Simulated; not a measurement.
Consider the formal exchange of groups at the Sb–C bond: `S=[CH][SbH2]` + `C=CBCl` → `Cl[BH][SbH2]` + `C=CC=S`.

Isolated molecules relaxed with PBE0-D4/def2-TZVP; ΔE leaves out vibrations. CCSD(T)/CBS adds triple-zeta CCSD(T) − MP2 to the extrapolated MP2 energy (def2 sets, frozen cores). Functionals use def2-TZVPP. B3LYP here is the variant with VWN-RPA as its local correlation; programs differ in this. HSE06 is defined as in plane-wave codes. Elements past krypton have def2 core potentials. For Sb outer-core shells are correlated without core-valence functions, which leaves a few kJ/mol of doubt a bond. Each species was taken in one conformer, which may not be the lowest.

```json
{"level": "PBE-D4", "ΔE (kJ/mol)": "-12.0", "difference from CCSD(T)/CBS": "-7.6"}
{"level": "revPBE-D4", "ΔE (kJ/mol)": "-10.7", "difference from CCSD(T)/CBS": "-6.3"}
{"level": "BLYP-D4", "ΔE (kJ/mol)": "-3.5", "difference from CCSD(T)/CBS": "0.9"}
{"level": "r2SCAN-D4", "ΔE (kJ/mol)": "-11.2", "difference from CCSD(T)/CBS": "-6.8"}
{"level": "B97M-V", "ΔE (kJ/mol)": "-6.7", "difference from CCSD(T)/CBS": "-2.3"}
{"level": "PBE0-D4", "ΔE (kJ/mol)": "-12.7", "difference from CCSD(T)/CBS": "-8.3"}
{"level": "B3LYP-D4", "ΔE (kJ/mol)": "-5.0", "difference from CCSD(T)/CBS": "-0.6"}
{"level": "r2SCANh-D4", "ΔE (kJ/mol)": "-11.5", "difference from CCSD(T)/CBS": "-7.1"}
{"level": "r2SCAN0-D4", "ΔE (kJ/mol)": "-12.0", "difference from CCSD(T)/CBS": "-7.6"}
{"level": "HSE06-D4", "ΔE (kJ/mol)": "-12.9", "difference from CCSD(T)/CBS": "-8.5"}
{"level": "BHLYP-D4", "ΔE (kJ/mol)": "-4.6", "difference from CCSD(T)/CBS": "-0.2"}
{"level": "CAM-B3LYP-D4", "ΔE (kJ/mol)": "-4.1", "difference from CCSD(T)/CBS": "0.3"}
{"level": "ωB97M-V", "ΔE (kJ/mol)": "-2.1", "difference from CCSD(T)/CBS": "2.3"}
{"level": "PBE-QIDH", "ΔE (kJ/mol)": "-9.7", "difference from CCSD(T)/CBS": "-5.3"}
{"level": "PBE", "ΔE (kJ/mol)": "-12.2", "difference from CCSD(T)/CBS": "-7.8"}
{"level": "revPBE", "ΔE (kJ/mol)": "-10.3", "difference from CCSD(T)/CBS": "-5.9"}
{"level": "BLYP", "ΔE (kJ/mol)": "-3.8", "difference from CCSD(T)/CBS": "0.6"}
{"level": "r2SCAN", "ΔE (kJ/mol)": "-11.2", "difference from CCSD(T)/CBS": "-6.8"}
{"level": "PBE0", "ΔE (kJ/mol)": "-12.8", "difference from CCSD(T)/CBS": "-8.4"}
{"level": "B3LYP", "ΔE (kJ/mol)": "-5.3", "difference from CCSD(T)/CBS": "-0.9"}
{"level": "r2SCANh", "ΔE (kJ/mol)": "-11.5", "difference from CCSD(T)/CBS": "-7.1"}
{"level": "r2SCAN0", "ΔE (kJ/mol)": "-12.0", "difference from CCSD(T)/CBS": "-7.6"}
{"level": "HSE06", "ΔE (kJ/mol)": "-13.0", "difference from CCSD(T)/CBS": "-8.6"}
{"level": "BHLYP", "ΔE (kJ/mol)": "-5.1", "difference from CCSD(T)/CBS": "-0.7"}
{"level": "CAM-B3LYP", "ΔE (kJ/mol)": "-4.2", "difference from CCSD(T)/CBS": "0.2"}
{"level": "LC-ωPBE", "ΔE (kJ/mol)": "-7.6", "difference from CCSD(T)/CBS": "-3.2"}
{"level": "RPA@PBE/def2-TZVPP", "ΔE (kJ/mol)": "-2.0", "difference from CCSD(T)/CBS": "2.4"}
{"level": "HF/def2-SVP", "ΔE (kJ/mol)": "-7.7", "difference from CCSD(T)/CBS": "-3.3"}
{"level": "MP2/def2-SVP", "ΔE (kJ/mol)": "-9.9", "difference from CCSD(T)/CBS": "-5.5"}
{"level": "CCSD/def2-SVP", "ΔE (kJ/mol)": "-11.2", "difference from CCSD(T)/CBS": "-6.8"}
{"level": "CCSD(T)/def2-SVP", "ΔE (kJ/mol)": "-12.7", "difference from CCSD(T)/CBS": "-8.3"}
{"level": "HF/def2-TZVPP", "ΔE (kJ/mol)": "-2.1", "difference from CCSD(T)/CBS": "2.3"}
{"level": "SCS-MP2/def2-TZVPP", "ΔE (kJ/mol)": "-0.3", "difference from CCSD(T)/CBS": "4.1"}
{"level": "CCSD/def2-TZVPP", "ΔE (kJ/mol)": "-3.1", "difference from CCSD(T)/CBS": "1.3"}
{"level": "CCSD(T)/def2-TZVPP", "ΔE (kJ/mol)": "-4.1", "difference from CCSD(T)/CBS": "0.3"}
{"level": "HF/def2-QZVPP", "ΔE (kJ/mol)": "-1.4", "difference from CCSD(T)/CBS": "3.0"}
{"level": "MP2/def2-QZVPP", "ΔE (kJ/mol)": "-3.8", "difference from CCSD(T)/CBS": "0.6"}
{"level": "SCS-MP2/def2-QZVPP", "ΔE (kJ/mol)": "-0.3", "difference from CCSD(T)/CBS": "4.1"}
{"level": "MP2/CBS(def2)", "ΔE (kJ/mol)": "-4.1", "difference from CCSD(T)/CBS": "0.3"}
{"level": "CCSD/CBS(def2)", "ΔE (kJ/mol)": "-3.4", "difference from CCSD(T)/CBS": "1.0"}
{"level": "CCSD(T)/CBS", "ΔE (kJ/mol)": "-4.4", "difference from CCSD(T)/CBS": "0"}
```

(1) What do rigid-rotor, harmonic-oscillator terms from PBE0-D4/def2-TZVP frequencies (298.15 K, 1 bar) make of the CCSD(T)/CBS value? (Best estimate.)

Largest T1 diagnostic among the species: 0.017.

Results:

(1) Computed: ΔZPE = +2.2 kJ/mol, ΔH = -2.7 kJ/mol, ΔS = -7 J/(mol·K), ΔG = -0.6 kJ/mol.

Leaving LDA and LC-ωPBE aside and taking each functional with its dispersion term where it has one, the values spread over 10.8 kJ/mol, from HSE06-D4 to ωB97M-V. LDA lies −7.3 kJ/mol from PBE without D4. At CCSD(T), def2-SVP lies −8.3 kJ/mol from the extrapolated value and def2-TZVPP +0.3 kJ/mol.

CCSD(T)/CBS has its own doubt, a few kJ/mol and more with outer-core shells, so smaller differences from it don't rank the levels.

Wall-clock times of runs on species here (6 to 8 atoms): revPBE-D4/def2-TZVPP single point (4 runs), 1.4 to 2 s each; LC-wPBE/def2-TZVPP single point (3 runs), 1.9 to 2.5 s each; CAM-B3LYP-D4/def2-TZVPP single point (4 runs), 2.2 to 3 s each; r2SCAN-D4/def2-TZVPP single point (4 runs), 3.3 to 5.5 s each; MP2/def2-QZVPP single point (4 runs), 8 to 20 s each; PBE0-D4/def2-TZVP vibrational analysis (4 runs), 54 to 96 s each. They ran on 2 threads of various AMD EPYC and Arm Neoverse processors (where recorded). Some hosts were shared, so the times are rough. The program was a development build.
